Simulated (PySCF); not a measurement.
Members of one series of related molecules.

All values: PBE0/pcSseg-1 (PySCF) at GFN2-xTB geometries, gas phase, one conformer each.

Question: Rank by HOMO–LUMO gap, highest first.
A. `[SiH3]Oc1c(N)cccn1`
B. `Nc1cccnc1[SiH2]S[SiH3]`
C. `Cc1ccc(N)c(S[SiH3])n1`

Answer: A (5.54 eV), B (5.32 eV), C (4.94 eV).

Question: Rank by the lowest IAO charge on any atom, lowest value first.
A. `n1c(O[SiH3])c(ccc1)N`
B. `Nc1cccnc1S[SiH3]`
C. `NC1=C(S[SiH3])N=NC=C1`
D. `c1cnc2c(c1)N[SiH2]S2`
E. `C(c1cccnc1S[SiH3])N`

Answer: D (-0.617 e), A (-0.595 e), E (-0.576 e), B (-0.497 e), C (-0.479 e).

Question: Rank by dipole moment, lowest first.
A. `[CH3:1][c:2]1[cH:3][cH:4][c:5]([NH2:6])[c:7]([S:8][SiH3:9])[n:10]1` with C5–C7–S8–Si9 179°
B. `[NH2:1][c:2]1[cH:3][cH:4][n:5][n:6][c:7]1[S:8][SiH3:9]` with N6–C7–S8–Si9 0°
C. `[NH2:1][c:2]1[cH:3][cH:4][cH:5][n:6][c:7]1[O:8][SiH3:9]` with N6–C7–O8–Si9 1°
D. `[NH2:1][c:2]1[cH:3][cH:4][cH:5][n:6][c:7]1[SiH2:8][S:9][SiH3:10]` with N6–C7–Si8–S9 -125°, C7–Si8–S9–Si10 54°
E. `[NH2:1][CH2:2][c:3]1[cH:4][cH:5][cH:6][n:7][c:8]1[S:9][SiH3:10]` with H–N1–C2–C3 -66° and 175°, N1–C2–C3–C4 -22°, N7–C8–S9–Si10 0°

Answer: C (2.27 D), D (3.08 D), E (3.43 D), A (4.40 D), B (5.30 D).

All values together:

```tsv
SMILES	change	formula	μ (D)	HOMO (eV)	LUMO (eV)	lowest IAO charge (e)	highest IAO charge (e)	lowest Hirshfeld charge (e)	highest Hirshfeld charge (e)
Nc1cccnc1S[SiH3]	parent	C5H8N2SSi	4.39	-6.07	-1.07	-0.497 (N)	+0.603 (Si)	-0.184 (N)	+0.252 (Si)
Nc1ccnnc1S[SiH3]	ring CH replaced by N	C4H7N3SSi	5.30	-6.55	-1.35	-0.479 (N)	+0.602 (Si)	-0.165 (N)	+0.264 (Si)
Nc1cccnc1O[SiH3]	S replaced by O	C5H8N2OSi	2.27	-5.97	-0.43	-0.595 (O)	+0.856 (Si)	-0.196 (N/O)	+0.368 (Si)
Cc1ccc(N)c(S[SiH3])n1	H on C replaced by CH3	C6H10N2SSi	4.40	-5.92	-0.98	-0.502 (N)	+0.597 (Si)	-0.189 (N)	+0.247 (Si)
Nc1cccnc1[SiH2]S[SiH3]	SiH2 inserted into a C-S bond	C5H10N2SSi2	3.08	-6.38	-1.06	-0.497 (N)	+0.686 (Si)	-0.185 (S)	+0.311 (Si)
c1cnc2c(c1)N[SiH2]S2	ring closed by a new Si-N bond	C5H6N2SSi	4.53	-6.08	-0.63	-0.617 (N)	+0.846 (Si)	-0.214 (N)	+0.375 (Si)
NCc1cccnc1S[SiH3]	CH2 inserted into a N-C bond	C6H10N2SSi	3.43	-6.57	-1.16	-0.576 (N)	+0.592 (Si)	-0.225 (N)	+0.249 (Si)
```

Conformers: `[NH2:1][c:2]1[cH:3][cH:4][cH:5][n:6][c:7]1[S:8][SiH3:9]` with N6–C7–S8–Si9 0°; `[NH2:1][c:2]1[cH:3][cH:4][n:5][n:6][c:7]1[S:8][SiH3:9]` with N6–C7–S8–Si9 0°; `[NH2:1][c:2]1[cH:3][cH:4][cH:5][n:6][c:7]1[O:8][SiH3:9]` with N6–C7–O8–Si9 1°; `[CH3:1][c:2]1[cH:3][cH:4][c:5]([NH2:6])[c:7]([S:8][SiH3:9])[n:10]1` with C5–C7–S8–Si9 179°; `[NH2:1][c:2]1[cH:3][cH:4][cH:5][n:6][c:7]1[SiH2:8][S:9][SiH3:10]` with N6–C7–Si8–S9 -125°, C7–Si8–S9–Si10 54°; `[NH2:1][CH2:2][c:3]1[cH:4][cH:5][cH:6][n:7][c:8]1[S:9][SiH3:10]` with H–N1–C2–C3 -66° and 175°, N1–C2–C3–C4 -22°, N7–C8–S9–Si10 0°.

Give the shifts from the parent, `Nc1cccnc1S[SiH3]`.

```csv
SMILES,change in μ (D),change in HOMO (eV),change in LUMO (eV)
Nc1ccnnc1S[SiH3],+0.91,-0.48,-0.28
Nc1cccnc1O[SiH3],-2.12,+0.10,+0.64
Cc1ccc(N)c(S[SiH3])n1,+0.01,+0.15,+0.09
Nc1cccnc1[SiH2]S[SiH3],-1.31,-0.31,+0.01
c1cnc2c(c1)N[SiH2]S2,+0.14,-0.01,+0.44
NCc1cccnc1S[SiH3],-0.96,-0.50,-0.09
```

Time and hardware: 7 timed runs behind this (PBE0/pcSseg-1 NMR shielding; inputs of 15 to 20 atoms) took 34 s to 1.9 min of wall time each (median 68 s), on one thread of Arm Neoverse N1 or Arm Neoverse V2. The hosts were shared, so the times are rough.
